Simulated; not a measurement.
Consider the formal exchange of groups at the Al–C bond: `[AlH2][C]1=C[SiH2]C1` + `C#CC#C` → `C#CC#[C][AlH2]` + `C1=C[SiH2]C1`.

Program: an electronic-structure code. Geometries: PBE0-D4/def2-TZVP. ΔE: electronic, gas phase. CCSD(T)/CBS adds triple-zeta CCSD(T) − MP2 to the extrapolated MP2 energy (def2 sets, frozen cores). This one scheme is used for every species. Functionals use def2-TZVPP. B3LYP here is the variant with VWN-RPA as its local correlation; programs differ in this.

`[AlH2][C]1=C[SiH2]C1`:

Cartesian coordinates in Å:
```
Al 1.213 1.623 -1.274
C 0.210 0.272 -0.279
C -0.434 -0.766 -0.871
Si -1.023 -1.410 0.767
C -0.027 0.129 1.232
H 1.266 1.482 -2.855
H 1.948 2.818 -0.529
H -0.473 -0.971 -1.935
H -2.491 -1.392 1.036
H -0.507 -2.734 1.223
H 0.889 -0.019 1.810
H -0.570 0.967 1.675
```

`C#CC#C`:

```xyz
6

C     0.080   -1.532   -1.097
C     0.029   -0.554   -0.397
C    -0.029    0.554    0.397
C    -0.080    1.532    1.097
H     0.125   -2.397   -1.716
H    -0.126    2.397    1.717
```

`C#CC#[C][AlH2]`:

```xyz
8

C     1.007   -0.719   -2.880
C     0.620   -0.442   -1.772
C     0.183   -0.130   -0.522
C    -0.209    0.150    0.599
Al   -0.821    0.586    2.350
H     1.347   -0.962   -3.859
H    -0.268    1.895    3.037
H    -1.859   -0.379    3.047
```

`C1=C[SiH2]C1`:

Cartesian coordinates in Å:
```
C -0.007 -1.042 -0.440
C 0.908 -0.180 -0.913
Si 0.278 1.134 0.229
C -0.838 -0.348 0.622
H -0.152 -2.078 -0.750
H 1.649 -0.374 -1.678
H -0.371 2.333 -0.373
H 1.183 1.611 1.314
H -0.753 -0.794 1.616
H -1.898 -0.262 0.373
```

| level | ΔE (kJ/mol) | difference from CCSD(T)/CBS |
| --- | --- | --- |
| PBE0-D4 | -64.1 | -0.1 |
| r2SCAN | -70.5 | -6.5 |
| PBE0 | -67.0 | -3.0 |
| B3LYP | -69.0 | -5.0 |
| CCSD/def2-TZVPP | -66.3 | -2.3 |
| HF/def2-QZVPP | -73.7 | -9.7 |
| SCS-MP2/def2-QZVPP | -66.8 | -2.8 |
| HF/CBS(def2) | -73.7 | -9.7 |
| MP2/CBS(def2) | -65.4 | -1.4 |
| CCSD/CBS(def2) | -64.8 | -0.8 |
| CCSD(T)/CBS | -64.0 | 0 |

Largest T1 diagnostic among the species: 0.014.

The D4 term adds +5.4 kJ/mol with B3LYP and +3.0 kJ/mol with PBE0; it sums over pairs of atoms, weighted by their polarisabilities, and B3LYP, whose exchange is more repulsive, gets the larger term. In def2-TZVPP, CCSD(T) changes the Hartree–Fock value by +8.4 kJ/mol (the triples alone add +0.8 kJ/mol) and MP2 changes it by +7.1 kJ/mol.

CCSD(T)/CBS has its own doubt, a few kJ/mol and more with outer-core shells, so smaller differences from it don't rank the levels.

Wall-clock times of runs on species here (6 to 12 atoms): PBE0-D4/def2-TZVPP single point (4 runs), 0.85 to 4.7 s each on 2 to 4 threads; PBE0-D4/def2-TZVP relaxation (4 runs), 6.5 to 31 s each on 2 to 4 threads; MP2/def2-QZVPP single point (3 runs), 22 to 31 s each on 2 to 4 threads; CCSD(T)/def2-TZVPP single point (4 runs), 9 s to 2.4 min each on 2 to 4 threads; CCSD(T)/def2-QZVPP single point, 1.9 min on 4 threads; PBE0-D4/def2-TZVP vibrational analysis (3 runs), 24 s to 3.7 min each on 2 to 4 threads. They ran on various Arm Neoverse processors. The hosts were shared, and the program was a development build.
